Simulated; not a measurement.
Values are calculated unless marked as measured or tabulated.
Ds, configuration [Rn] 5f14 6d8.5 7s1.5 (fractional occupations, a model configuration).

Code: a radial shooting solver on a logarithmic mesh with Libxc functionals. Model: Dirac Kohn-Sham, SOGGA, spin-unpolarised, spherical densities, finite nucleus; open shells are shared between the two j in proportion to 2j + 1; Fermi nuclear charge, rms radius 6.05 fm (estimated from 0.836 A^(1/3) + 0.57 fm).

Energy parts (eV):
total: -1225896.15
kinetic: 1714341.91
electron-nucleus: -3362564.73
Hartree: 440459.63
exchange-correlation: -18132.96

Orbitals (lengths in bohr, moments of r in powers of bohr; r(max) is where P^2 peaks):
| orbital | occ. | eigenvalue (eV) | <1/r> | r(max) |
|---|---|---|---|---|
| 1s1/2 | 2 | -182136.1 | 177.5 | 0.005547 |
| 2s1/2 | 2 | -36668.73 | 47.23 | 0.03589 |
| 2p1/2 | 2 | -35714.52 | 47.79 | 0.02368 |
| 2p3/2 | 4 | -25935.26 | 28.13 | 0.03534 |
| 3s1/2 | 2 | -9765.533 | 16.63 | 0.1031 |
| 3p1/2 | 2 | -9296.467 | 16.67 | 0.09385 |
| 3p3/2 | 4 | -6942.765 | 11.43 | 0.1165 |
| 3d3/2 | 4 | -6201.342 | 11.34 | 0.08816 |
| 3d5/2 | 6 | -5789.568 | 10.53 | 0.09375 |
| 4s1/2 | 2 | -2752.366 | 7.086 | 0.2283 |
| 4p1/2 | 2 | -2523.508 | 7.011 | 0.2225 |
| 4p3/2 | 4 | -1858.130 | 5.229 | 0.2641 |
| 4d3/2 | 4 | -1499.827 | 5.061 | 0.2501 |
| 4d5/2 | 6 | -1390.208 | 4.773 | 0.2609 |
| 4f5/2 | 6 | -919.2416 | 4.556 | 0.2138 |
| 4f7/2 | 8 | -887.2469 | 4.449 | 0.2184 |
| 5s1/2 | 2 | -694.7176 | 3.266 | 0.4560 |
| 5p1/2 | 2 | -593.4484 | 3.164 | 0.4607 |
| 5p3/2 | 4 | -405.8530 | 2.472 | 0.5397 |
| 5d3/2 | 4 | -257.8762 | 2.265 | 0.5598 |
| 5d5/2 | 6 | -231.0356 | 2.146 | 0.5825 |
| 5f5/2 | 6 | -58.5347 | 1.751 | 0.6350 |
| 5f7/2 | 8 | -53.1744 | 1.704 | 0.6480 |
| 6s1/2 | 2 | -117.7545 | 1.428 | 0.9142 |
| 6p1/2 | 2 | -82.5297 | 1.313 | 0.9640 |
| 6p3/2 | 4 | -45.9056 | 1.011 | 1.164 |
| 6d3/2 | 3.4 | -7.7128 | 0.7181 | 1.439 |
| 6d5/2 | 5.1 | -5.2449 | 0.6532 | 1.537 |
| 7s1/2 | 1.5 | -8.2127 | 0.4874 | 2.217 |

The highest occupied level is 6d5/2 at -5.245 eV. The density falls to 0.001 e/bohr^3 at r = 4.45 bohr. The electron density at the nucleus is 2.912e+07 e/bohr^3. Summed over all electrons, <r^2> = 80.44 bohr^2, which gives a Langevin (diamagnetic) susceptibility term of -63.7 x 10^-6 cm^3/mol.

The calculation behind this took 0.28 s of wall time on one thread (processor not recorded).
